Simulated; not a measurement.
The gradient vanishes at this geometry of [IF4]+.

```xyz
5

I      0.0000     0.0000     0.0000
F      0.0000     0.0000     1.8877
F      1.7798     0.0000    -0.6293
F     -0.8899     1.5414    -0.6293
F     -0.8899    -1.5414    -0.6293
```
Charge +1, spin multiplicity 1.

Q: A frequency calculation with B3LYP (VWN5)-D3(BJ)/def2-TZVP with def2 ECPs, restricted as run follows. What does it show?

A: Saddle of order 3, 158i, 158i, 158i cm⁻¹. Vibrational wavenumbers (cm⁻¹): 158i, 158i, 158i, 111, 111, 619 (the lowest ones). The lowest imaginary mode moves mainly F2, F4, F5, F3. Stepping along it and relaxing lowers the energy by 151.4 kJ/mol: the bonds are kept, in a shape that is four-coordinate with largest angles of 165° and 102° (that point against this one: F–I 1.81/1.86 against 1.89 Å; sorted bond angles differing by up to 55°), and the point group is then C2v (minimum). The finite-difference Hessian keeps the D3 coordination weights fixed.
